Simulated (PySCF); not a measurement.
C2H8N2OSi2.
SMILES with atom numbers: `[CH3:1][O:2][SiH2:3][NH:4][SiH2:5][C:6]#[N:7]` (hydrogens: H8, H9, H10 on C1; H11, H12 on Si3; H13 on N4; H14, H15 on Si5)

Computed geometry: GFN2-xTB, gas phase.

**Question.** List the bond lengths, angles and torsions at this level.

**Answer.** 
| bond | length (Å) |
| --- | --- |
| C1–O2 | 1.392 |
| O2–Si3 | 1.617 |
| Si3–N4 | 1.724 |
| N4–Si5 | 1.717 |
| Si5–C6 | 1.869 |
| C6≡N7 | 1.145 |
| C1–H8, C1–H9, C1–H10 | 1.092 |
| Si3–H11, Si3–H12 | 1.466 |
| N4–H13 | 1.007 |
| Si5–H14, Si5–H15 | 1.465 |

Bonds in one row agree within 0.01 Å and their mean is given. A selection of angles:
| angle | degrees |
| --- | --- |
| O2–C1–H8 | 111.0 |
| O2–C1–H10 | 108.1 |
| H8–C1–H9 | 108.5 |
| H8–C1–H10 | 109.2 |
| C1–O2–Si3 | 126.9 |
| O2–Si3–N4 | 101.1 |
| O2–Si3–H11 | 112.0 |
| N4–Si3–H11 | 110.8 |
| H11–Si3–H12 | 109.7 |
| Si3–N4–Si5 | 125.9 |
| Si3–N4–H13 | 115.5 |
| Si5–N4–H13 | 118.6 |
| N4–Si5–C6 | 104.5 |
| N4–Si5–H14 | 112.0 |
| C6–Si5–H14 | 107.9 |
| H14–Si5–H15 | 111.9 |
| Si5–C6–N7 | 179.4 |

Dihedral angles: C1–O2–Si3–N4 180° (antiperiplanar); O2–Si3–N4–Si5 -179° (antiperiplanar); Si3–N4–Si5–C6 180° (antiperiplanar). The mirror-image conformer, all signs reversed, is as good.

N4 (nitrogen bridging silicon atoms) is planar (angles 125.9°, 118.6° and 115.5°, sum 360.0°, 0.00 Å off the plane of its three neighbours). Si3 (oxygen-bound silicon) is distorted tetrahedral (angles from 101.1° to 112.2°). Si5 (SiH2 silicon) is distorted tetrahedral (angles from 104.5° to 112.1°). The 7 heavy atoms lie in one plane (0.004 Å rms).

Point group: near Cs, missed by 0.17 Å at most; the miss may be what the optimiser left on a soft mode. Whether it is a minimum is left open (no frequencies). The numbers are those of one conformer.

Time and hardware: the PBE0/pcSseg-1 NMR shielding run behind this (15 atoms in its input) took 21 s on one thread (processor not recorded).
